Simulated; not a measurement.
Values are calculated unless marked as measured or tabulated.
All-electron atom: Cu II in [Ar] 3d10 (the NIST ground configuration). Level of theory: non-relativistic Kohn-Sham, TPSS, spin-unpolarised, spherical densities, point nucleus; meta-GGA in the generalised Kohn-Sham scheme (a radial shooting solver on a logarithmic mesh with Libxc functionals).

Radial electron density D(r) = 4 pi r^2 rho(r):

```
   r/bohr * D(r) (the largest magnitude, 39.6, reaches the edge; | marks zero)
 0.002289 |*
 0.002644 | *
 0.003029 | *
 0.003498 |  *
 0.004008 |   *
 0.004629 |    *
 0.005345 |     *
 0.006124 |       *
 0.007073 |         *
 0.008103 |           *
 0.009358 |              *
  0.01072 |                 *
  0.01238 |                     *
   0.0143 |                         *
  0.01638 |                             *
  0.01892 |                                  *
  0.02168 |                                      *
  0.02503 |                                          *
  0.02868 |                                             *
  0.03312 |                                               *
  0.03825 |                                                *
  0.04383 |                                               *
  0.05062 |                                            *
  0.05799 |                                          *
  0.06697 |                                       *
  0.07673 |                                      *
  0.08861 |                                      *
   0.1023 |                                         *
   0.1172 |                                              *
   0.1354 |                                                   *
   0.1551 |                                                      *
   0.1792 |                                                      *
   0.2053 |                                                  *
    0.237 |                                           *
   0.2738 |                                  *
   0.3136 |                           *
   0.3622 |                        *
    0.415 |                        *
   0.4793 |                           *
   0.5491 |                              *
   0.6341 |                              *
   0.7323 |                            *
    0.839 |                       *
    0.969 |                 *
     1.11 |            *
    1.282 |       *
    1.469 |    *
    1.696 |  *
    1.959 | *
    2.245 |*
    2.592 |*
     2.97 *
     3.43 *
    3.929 *
    4.538 *
    5.241 *
    6.004 *
    6.934 *
```

D(r) has 3 maxima, at r = 0.0373, 0.167, 0.604 bohr, and minima at 0.0792, 0.380 bohr, inside which lie 2.10, 10.87 electrons.

The run behind this took 0.12 s of wall time on one thread of Arm Neoverse N1. The host was shared, so the time is rough.
